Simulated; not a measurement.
Two isomers of C3H7BO: A = `BC1(O)CC1`, B = `CB1OC1C`.

Gas-phase electronic energies from the program, PBE0-D4/def2-TZVP geometries. CCSD(T)/CBS adds triple-zeta CCSD(T) − MP2 to the extrapolated MP2 energy (def2 sets, frozen cores). Functionals use def2-TZVPP. B3LYP here is the variant with VWN-RPA as its local correlation; programs differ in this. One conformer a species, not always the lowest.

Q: Which isomer does CCSD(T)/CBS put lower? Give the gap. (An estimate is asked.)

A: The calculation gave: B, by 180.8 kJ/mol.

Q: Give E(B) − E(A) in kJ/mol with r2SCAN-D4, B2PLYP, CCSD/def2-TZVPP, B3LYP-D4, CCSD(T)/def2-TZVPP, PBE-D4, HF/def2-TZVPP. (An estimate is asked.)

A: the program gave: r2SCAN-D4 -181.0, B2PLYP -190.9, CCSD/def2-TZVPP -185.5, B3LYP-D4 -190.6, CCSD(T)/def2-TZVPP -181.1, PBE-D4 -175.6, HF/def2-TZVPP -201.4. None reverses the order clearly.

Largest T1 diagnostic: 0.013.

In def2-TZVPP, CCSD(T) changes the Hartree–Fock value by +20.3 kJ/mol (the triples alone add +4.4 kJ/mol) and MP2 changes it by +25.3 kJ/mol. The D4 term adds +4.8 kJ/mol with B3LYP and +2.2 kJ/mol with PBE0; it sums over pairs of atoms, weighted by their polarisabilities, and B3LYP, whose exchange is more repulsive, gets the larger term.

Wall times of runs on species here (12 atoms): PBE-D4/def2-TZVPP single point (2 runs), 2.4 to 2.5 s each; B3LYP-D4/def2-TZVPP single point (2 runs), 4.1 to 4.2 s each; PBE0-D4/def2-TZVP relaxation (2 runs), 21 to 40 s each; PBE0-D4/def2-TZVP vibrational analysis, 2.6 min. They ran on 4 threads of Arm Neoverse V1 (where recorded). Some hosts were shared, and the program was a development build.
